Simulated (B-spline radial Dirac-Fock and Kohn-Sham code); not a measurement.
## X-ray scattering factor of Cm⁹²⁺

System: the Cm⁹²⁺ ion in the configuration [He] 2s2.

The run's input, task.json:

```json
{"items": [{
  "Z": 96,
  "q": 92,
  "cfg": [[1, 0, 2], [2, 0, 2]],
  "A": 247,
  "rrms": 5.8153,
  "do": ["scatter"],
  "s": [0.0, 0.05, 0.1, 0.15, 0.2, 0.25, 0.3, 0.35, 0.4, 0.45, 0.5, 0.6, 0.7, 0.8, 0.9, 1.0, 1.1, 1.2, 1.4, 1.6, 1.8, 2.0, 2.5, 3.0, 3.5, 4.0, 5.0, 6.0],
  "pz": [0, 0.1, 0.2, 0.3, 0.4, 0.5, 0.6, 0.8, 1.0, 1.2, 1.4, 1.6, 1.8, 2.0, 2.5, 3.0, 4.0, 5.0, 7.0, 10.0, 15.0, 20.0, 30.0, 40.0, 60.0, 100.0],
  "hv_scatter": [8047.8, 10000, 17479.3, 20000, 50000, 100000, 500000, 1000000]
}]}
```

Command: `python xray_run.py task.json out`

The computed values come from a B-spline atomic structure program: configuration-average Dirac-Fock orbitals. f₀ is the Fourier transform of the spherical electron density, S the Waller-Hartree incoherent function, and s = sin θ/λ.

| s (Å⁻¹) | f₀ | S |
| --- | --- | --- |
| 0 | 4.000 | 0.000 |
| 0.05 | 4.000 | 0.000 |
| 0.1 | 4.000 | 0.001 |
| 0.15 | 3.999 | 0.002 |
| 0.2 | 3.998 | 0.004 |
| 0.25 | 3.997 | 0.006 |
| 0.3 | 3.996 | 0.009 |
| 0.35 | 3.994 | 0.012 |
| 0.4 | 3.992 | 0.016 |
| 0.45 | 3.990 | 0.020 |
| 0.5 | 3.988 | 0.025 |
| 0.6 | 3.982 | 0.036 |
| 0.7 | 3.976 | 0.048 |
| 0.8 | 3.968 | 0.063 |
| 0.9 | 3.960 | 0.079 |
| 1 | 3.951 | 0.097 |
| 1.1 | 3.941 | 0.117 |
| 1.2 | 3.929 | 0.139 |
| 1.4 | 3.904 | 0.187 |
| 1.6 | 3.876 | 0.241 |
| 1.8 | 3.844 | 0.300 |
| 2 | 3.810 | 0.365 |
| 2.5 | 3.710 | 0.543 |
| 3 | 3.595 | 0.739 |
| 3.5 | 3.468 | 0.941 |
| 4 | 3.332 | 1.143 |
| 5 | 3.047 | 1.515 |
| 6 | 2.766 | 1.822 |

f₀ starts at the number of electrons, 4. The sum of ⟨r²⟩ over the electrons is 0.006763 bohr².
